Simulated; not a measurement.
All-electron atom: Am3+ in [Rn] 5f6.

Method: scalar-relativistic Kohn-Sham, SCAN, spin-polarised, spherical densities, finite nucleus; open shells are filled with parallel spins first (spin-orbit coupling, left out, can overturn this in heavy ions); meta-GGA in the generalised Kohn-Sham scheme; Fermi nuclear charge, rms radius 5.9048 fm; computed with a radial shooting solver on a logarithmic mesh with Libxc functionals.

Energy parts (Ry):
part                        energy
total                  -60738.6845
kinetic                 72328.1241
electron-nucleus      -154388.7106
Hartree                 22324.1609
exchange-correlation    -1002.2589

Orbitals (lengths in bohr, moments of r in powers of bohr; r(max) is where P^2 peaks):
1s down: occ. 1; eigenvalue (Ry) -9228.535; r(max) 0.007661
1s up: occ. 1; eigenvalue (Ry) -9228.535; r(max) 0.007661
2s up: occ. 1; eigenvalue (Ry) -1751.454; r(max) 0.04592
2s down: occ. 1; eigenvalue (Ry) -1751.450; r(max) 0.04592
2p up: occ. 3; eigenvalue (Ry) -1439.197; r(max) 0.03961
2p down: occ. 3; eigenvalue (Ry) -1439.194; r(max) 0.03961
3s up: occ. 1; eigenvalue (Ry) -449.5359; r(max) 0.1302
3s down: occ. 1; eigenvalue (Ry) -449.4907; r(max) 0.1302
3p up: occ. 3; eigenvalue (Ry) -363.1869; r(max) 0.1337
3p down: occ. 3; eigenvalue (Ry) -363.1353; r(max) 0.1337
3d up: occ. 5; eigenvalue (Ry) -291.5324; r(max) 0.1097
3d down: occ. 5; eigenvalue (Ry) -291.4865; r(max) 0.1097
4s up: occ. 1; eigenvalue (Ry) -118.8072; r(max) 0.2896
4s down: occ. 1; eigenvalue (Ry) -118.7694; r(max) 0.2896
4p up: occ. 3; eigenvalue (Ry) -90.53396; r(max) 0.3107
4p down: occ. 3; eigenvalue (Ry) -90.49953; r(max) 0.3108
4d up: occ. 5; eigenvalue (Ry) -63.16896; r(max) 0.3136
4d down: occ. 5; eigenvalue (Ry) -63.12681; r(max) 0.3136
4f up: occ. 7; eigenvalue (Ry) -34.74454; r(max) 0.2711
4f down: occ. 7; eigenvalue (Ry) -34.67802; r(max) 0.2712
5s up: occ. 1; eigenvalue (Ry) -28.36996; r(max) 0.5973
5s down: occ. 1; eigenvalue (Ry) -28.21479; r(max) 0.5969
5p up: occ. 3; eigenvalue (Ry) -19.53125; r(max) 0.6657
5p down: occ. 3; eigenvalue (Ry) -19.32912; r(max) 0.6636
5d up: occ. 5; eigenvalue (Ry) -10.44956; r(max) 0.7461
5d down: occ. 5; eigenvalue (Ry) -10.19067; r(max) 0.7430
6s up: occ. 1; eigenvalue (Ry) -5.76581; r(max) 1.261
6s down: occ. 1; eigenvalue (Ry) -5.64631; r(max) 1.264
6p up: occ. 3; eigenvalue (Ry) -3.65593; r(max) 1.504
6p down: occ. 3; eigenvalue (Ry) -3.53311; r(max) 1.512
5f up: occ. 6; eigenvalue (Ry) -2.27069; r(max) 0.9505

The highest occupied level is 5f up at -30.894 eV. The spin density at the nucleus is -6.17 e/bohr^3 (1s 0.18, 2s -4.04, 3s -20.88, 4s 18.57, 5s -50.82, 6s 50.84). Summed over all electrons, <r^2> = 50.70 bohr^2, which gives a Langevin (diamagnetic) susceptibility term of -40.2 x 10^-6 cm^3/mol. Spin moment in Bohr magnetons: 6.

Empty levels of this run are not shown, since the potential may be unsettled where no density lies.

Time and hardware: the calculation behind this took 0.36 s of wall time on one thread (processor not recorded).
